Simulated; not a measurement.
Starting geometry of a relaxation: [ZrFCl2]+, start shape: T-shaped, trans Cl/F.

```xyz
4

Zr    -0.6991     0.0000     0.1136
F     -0.6991     0.0000     2.4556
Cl    -0.6991     0.0000    -2.6827
Cl     2.0972     0.0000     0.1136
```
Charge +1, spin multiplicity 1.

### Question
Describe the outcome of relaxing it with PBE0-D3(BJ)/def2-TZVP with def2 ECPs, restricted.

### Answer
After 11 energy evaluations the energy has fallen by 6.07 eV and the intended bonds are there, in a shape that is trigonal planar. The end point (C2v): first-order saddle, 88i cm⁻¹. The lowest imaginary mode moves mainly F2, Zr1. The symmetry of the start probably held the run here.
Pushed off the saddle, the structure relaxes by a further 0.148 eV and now the bonds are those of the previous point, in a shape that is pyramidal, angles summing to 327° (now against before: sorted bond angles differing by up to 11°). The end point (Cs): minimum.

Final geometry:
```xyz
4

Zr    -0.0832    -0.4595     0.1282
F     -0.9860     0.3286     1.5195
Cl    -1.0024     0.1975    -1.8211
Cl     2.0715     0.1975     0.1735
```

Bonds are judged by distance (1.2 times the sum of covalent radii, 1.32 for bridging hydrogen, 1.5 where pieces are held stiffly; atoms across a flat four-ring of two O, N, S or halogen bridges, and doubly bridged s-block atoms, are not joined).
